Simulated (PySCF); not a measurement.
cis-Pd(CN)2(CNMe)2, C6H6N4Pd (singlet state).
Geometry (PBE0-D3(BJ)/def2-SVP, Å), atoms numbered from 1 in this order:
```
atom  x, y, z in Å
Pd1    0.8516    0.8725   -0.0616
C2     2.8213    0.8984   -0.1536
N3     3.9799    0.8140   -0.2092
C4     0.8452    2.8442   -0.1084
N5     0.7475    4.0029   -0.1314
C6    -1.1229    1.0333    0.0219
N7    -2.2597    1.2647    0.0694
C8    -3.6093    1.6585    0.1264
H9    -3.6651    2.7561    0.1507
H10   -4.0799    1.2497    1.0316
H11   -4.1440    1.2865   -0.7588
C12    1.0483   -1.1001   -0.0214
N13    1.3040   -2.2324    0.0000
C14    1.7284   -3.5738    0.0219
H15    2.8251   -3.6070   -0.0456
H16    1.2945   -4.1166   -0.8295
H17    1.4066   -4.0516    0.9578
```

The calculation used PySCF, PBE0-D3(BJ)/def2-SVP geometry optimisation, gas phase, def2 core potentials past Kr.

Take the most abundant isotopes and a rigid rotor. 

Q: Give the principal moments of inertia and the rotational constants in MHz.

A: Ia = 507.50, Ib = 859.84, Ic = 1360.87 u·Å²; 505379 MHz·u·Å²/I gives A = 995.8, B = 587.8, C = 371.4 MHz.

Q: Classify the top.

A: An asymmetric top; Ray's κ = -0.307.

Q: Is it planar, by Δ = Ic − Ia − Ib?

A: Not planar: Δ = Ic − Ia − Ib = -6.48 u·Å². For a rigid frame Δ = −2 Σ m c², so Σ m c² = 3.24 u·Å² lies off the ab plane, practically all of it from hydrogen. The atom farthest from that plane is 0.92 Å away.

Q: Predict some low-J microwave lines.

A: The dipole components are |μa| = 0.02 D, |μb| = 14.69 D, |μc| = 0.01 D. The squared components, which scale the intensities, stand as 0.00 : 1.00 : 0.00 (a : b : c). Some lines, for components of 0.1 D or more:

```csv
type,branch,"J(Ka,Kc)",MHz,lower level (cm⁻¹)
b,Q,"1(1,0) ← 1(0,1)",624,0.032
b,Q,"2(1,1) ← 2(0,2)",907,0.094
b,Q,"2(2,0) ← 2(1,1)",1290,0.124
b,R,"1(1,1) ← 0(0,0)",1367,0.000
b,R,"2(0,2) ← 1(1,1)",1444,0.046
b,Q,"2(2,1) ← 2(1,2)",1873,0.102
b,R,"2(1,2) ← 1(0,1)",2110,0.032
b,R,"2(2,1) ← 1(1,0)",3359,0.053
b,R,"2(2,0) ← 1(1,1)",3641,0.046
```

Whether it is a minimum is left open (no frequencies). No vibrational averaging or centrifugal distortion is included, and the geometry carries the error of its method. A rigid rotor knows nothing of internal rotation, which can split or shift real lines. Quadrupole hyperfine structure (14N) is left out.

Hardware: an AMD EPYC 7R43 with one thread, no GPU, on a shared host. Cost: 3.9 min, 0.95 GiB resident at most. That covers the optimisation of the geometry.
